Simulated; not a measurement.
`BCBF` + `[F][GeH3]` → `F[BH][GeH2][F]` + `BC`  (formal exchange of groups at a B–C bond)

Calculated with an electronic-structure code (gas phase, PBE0-D4/def2-TZVP geometries, no zero-point term in ΔE). CCSD(T)/CBS is the MP2 limit (def2-TZVPP, def2-QZVPP) plus CCSD(T) − MP2 in def2-TZVPP, frozen cores. This one scheme is used for every species. Functionals use def2-TZVPP. B3LYP here is the variant with VWN-RPA as its local correlation; programs differ in this. HSE06 is defined as in plane-wave codes. For Ge outer-core shells are correlated without core-valence functions, which leaves a few kJ/mol of doubt a bond. Scalar relativity is left out up to krypton. One conformer a species, not always the lowest.

`BCBF`:

Cartesian coordinates in Å:
```
B 0.966 -0.739 0.501
C -0.490 -0.252 0.297
B -0.501 0.933 -0.715
F -0.803 2.154 -0.299
H 1.571 -1.218 -0.415
H 1.517 -0.623 1.557
H -0.998 -1.054 -0.263
H -1.022 -0.008 1.217
H -0.240 0.808 -1.879
```

`[F][GeH3]`:

Z-matrix (Å, degrees):
```
Ge
F 1 1.742
H 1 1.533 2 106.2
H 1 1.533 2 106.3 3 120.0
H 1 1.533 2 106.2 3 -120.0
```

`F[BH][GeH2][F]`:

```xyz
7

F    -2.029   -0.748   -0.368
B    -1.208   -0.033    0.365
Ge    0.808    0.089   -0.150
F     1.088   -0.872   -1.584
H    -1.665    0.531    1.322
H     1.259    1.517   -0.512
H     1.748   -0.485    0.926
```

`BC`:

Z-matrix (Å, degrees):
```
C
B 1 1.548
H 1 1.091 2 115.2
H 1 1.105 2 103.3 3 -114.8
H 1 1.091 2 115.2 3 130.4
H 2 1.199 1 120.9 3 -157.0
H 2 1.199 1 120.9 3 26.7
```

```json
{"level": "PBE-D4", "ΔE (kJ/mol)": "40.5", "difference from CCSD(T)/CBS": "-3.3"}
{"level": "BLYP-D4", "ΔE (kJ/mol)": "38.9", "difference from CCSD(T)/CBS": "-4.9"}
{"level": "r2SCAN-D4", "ΔE (kJ/mol)": "45.7", "difference from CCSD(T)/CBS": "1.9"}
{"level": "B97M-V", "ΔE (kJ/mol)": "49.5", "difference from CCSD(T)/CBS": "5.7"}
{"level": "PBE0-D4", "ΔE (kJ/mol)": "43.6", "difference from CCSD(T)/CBS": "-0.2"}
{"level": "B3LYP-D4", "ΔE (kJ/mol)": "41.8", "difference from CCSD(T)/CBS": "-2.0"}
{"level": "r2SCANh-D4", "ΔE (kJ/mol)": "46.4", "difference from CCSD(T)/CBS": "2.6"}
{"level": "r2SCAN0-D4", "ΔE (kJ/mol)": "47.5", "difference from CCSD(T)/CBS": "3.7"}
{"level": "HSE06-D4", "ΔE (kJ/mol)": "43.6", "difference from CCSD(T)/CBS": "-0.2"}
{"level": "BHLYP-D4", "ΔE (kJ/mol)": "45.1", "difference from CCSD(T)/CBS": "1.3"}
{"level": "ωB97X-V", "ΔE (kJ/mol)": "44.2", "difference from CCSD(T)/CBS": "0.4"}
{"level": "ωB97M-V", "ΔE (kJ/mol)": "47.1", "difference from CCSD(T)/CBS": "3.3"}
{"level": "B2PLYP", "ΔE (kJ/mol)": "44.3", "difference from CCSD(T)/CBS": "0.5"}
{"level": "PBE", "ΔE (kJ/mol)": "40.1", "difference from CCSD(T)/CBS": "-3.7"}
{"level": "revPBE", "ΔE (kJ/mol)": "37.0", "difference from CCSD(T)/CBS": "-6.8"}
{"level": "BLYP", "ΔE (kJ/mol)": "37.6", "difference from CCSD(T)/CBS": "-6.2"}
{"level": "r2SCAN", "ΔE (kJ/mol)": "45.5", "difference from CCSD(T)/CBS": "1.7"}
{"level": "PBE0", "ΔE (kJ/mol)": "43.3", "difference from CCSD(T)/CBS": "-0.5"}
{"level": "B3LYP", "ΔE (kJ/mol)": "41.2", "difference from CCSD(T)/CBS": "-2.6"}
{"level": "r2SCANh", "ΔE (kJ/mol)": "46.3", "difference from CCSD(T)/CBS": "2.5"}
{"level": "r2SCAN0", "ΔE (kJ/mol)": "47.3", "difference from CCSD(T)/CBS": "3.5"}
{"level": "HSE06", "ΔE (kJ/mol)": "43.4", "difference from CCSD(T)/CBS": "-0.4"}
{"level": "BHLYP", "ΔE (kJ/mol)": "45.4", "difference from CCSD(T)/CBS": "1.6"}
{"level": "CAM-B3LYP", "ΔE (kJ/mol)": "45.1", "difference from CCSD(T)/CBS": "1.3"}
{"level": "RPA@PBE/def2-TZVPP", "ΔE (kJ/mol)": "41.9", "difference from CCSD(T)/CBS": "-1.9"}
{"level": "HF/def2-SVP", "ΔE (kJ/mol)": "53.4", "difference from CCSD(T)/CBS": "9.6"}
{"level": "MP2/def2-SVP", "ΔE (kJ/mol)": "59.6", "difference from CCSD(T)/CBS": "15.8"}
{"level": "CCSD/def2-SVP", "ΔE (kJ/mol)": "54.5", "difference from CCSD(T)/CBS": "10.7"}
{"level": "CCSD(T)/def2-SVP", "ΔE (kJ/mol)": "55.1", "difference from CCSD(T)/CBS": "11.3"}
{"level": "HF/def2-TZVPP", "ΔE (kJ/mol)": "46.5", "difference from CCSD(T)/CBS": "2.7"}
{"level": "MP2/def2-TZVPP", "ΔE (kJ/mol)": "49.5", "difference from CCSD(T)/CBS": "5.7"}
{"level": "SCS-MP2/def2-TZVPP", "ΔE (kJ/mol)": "46.9", "difference from CCSD(T)/CBS": "3.1"}
{"level": "CCSD/def2-TZVPP", "ΔE (kJ/mol)": "44.5", "difference from CCSD(T)/CBS": "0.7"}
{"level": "CCSD(T)/def2-TZVPP", "ΔE (kJ/mol)": "45.0", "difference from CCSD(T)/CBS": "1.2"}
{"level": "HF/def2-QZVPP", "ΔE (kJ/mol)": "47.9", "difference from CCSD(T)/CBS": "4.1"}
{"level": "MP2/def2-QZVPP", "ΔE (kJ/mol)": "49.2", "difference from CCSD(T)/CBS": "5.4"}
{"level": "SCS-MP2/def2-QZVPP", "ΔE (kJ/mol)": "47.1", "difference from CCSD(T)/CBS": "3.3"}
{"level": "HF/CBS(def2)", "ΔE (kJ/mol)": "48.0", "difference from CCSD(T)/CBS": "4.2"}
{"level": "MP2/CBS(def2)", "ΔE (kJ/mol)": "48.2", "difference from CCSD(T)/CBS": "4.4"}
{"level": "CCSD/CBS(def2)", "ΔE (kJ/mol)": "43.3", "difference from CCSD(T)/CBS": "-0.5"}
{"level": "CCSD(T)/CBS", "ΔE (kJ/mol)": "43.8", "difference from CCSD(T)/CBS": "0"}
```

Largest T1 diagnostic among the species: 0.013.

At CCSD(T), def2-SVP lies +11.3 kJ/mol from the extrapolated value and def2-TZVPP +1.2 kJ/mol. From BLYP to BHLYP (50 % exact exchange), in def2-TZVPP and without D4, ΔE moves by +7.8 kJ/mol. Leaving LDA and LC-ωPBE aside and taking each functional with its dispersion term where it has one, the values spread over 10.6 kJ/mol, from BLYP-D4 to B97M-V. LDA lies +8.9 kJ/mol from PBE without D4.

CCSD(T)/CBS has its own doubt, a few kJ/mol and more with outer-core shells, so smaller differences from it don't rank the levels.

Wall-clock times of runs on species here (5 to 9 atoms): HSE06-D4/def2-TZVPP single point, 1.9 s; PBE-D4/def2-TZVPP single point (4 runs), 1.5 to 2.6 s each; B3LYP-D4/def2-TZVPP single point (4 runs), 2.2 to 4.1 s each; wB97X-V/def2-TZVPP single point (4 runs), 3.7 to 8.5 s each; wB97M-V/def2-TZVPP single point (4 runs), 3.8 to 12 s each; PBE0-D4/def2-TZVP vibrational analysis (4 runs), 36 to 97 s each. They ran on 2 threads of Arm Neoverse V1 or Arm Neoverse V2 (where recorded). Some hosts were shared, so the times are rough. The program was a development build.
